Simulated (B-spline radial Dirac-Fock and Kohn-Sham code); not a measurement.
# Sg¹⁰⁰⁺: scattering cross sections and density moments

System: Sg¹⁰⁰⁺, [He] 2s2 2p2 (predicted ground configuration).

Level of theory: configuration-average Dirac-Fock orbitals; a radial atomic solver.

* Sum of ⟨r⟩: 0.1925 bohr
* Sum of ⟨r²⟩: 0.009367 bohr²
* Sum of ⟨1/r⟩: 480.30 per bohr
* Langevin diamagnetic susceptibility: -0.00742 × 10⁻⁶ cm³/mol
* Lamb shielding (α²/3)Σ⟨1/r⟩: 8526 ppm

Coherent scattering is the Thomson cross section weighted by f₀², without anomalous dispersion; incoherent scattering is Klein-Nishina weighted by S. The Lamb formula is the non-relativistic shielding expression. Electron correlation is left out. A dash stands where the photon energy is too low for the impulse approximation behind that column.

```tsv
hν (keV)	coherent (b)	incoherent (b)	incoherent per electron (b)
1	23.95	–	–
2	23.94	–	–
8.0478	23.83	–	–
17.4793	23.41	–	–
20	23.25	–	–
50	20.14	–	–
200	6.420	–	–
1000	0.6037	1.120	0.187
```

Values without a named source are computed, but for edge energies of neutral atoms, which are taken from tables.
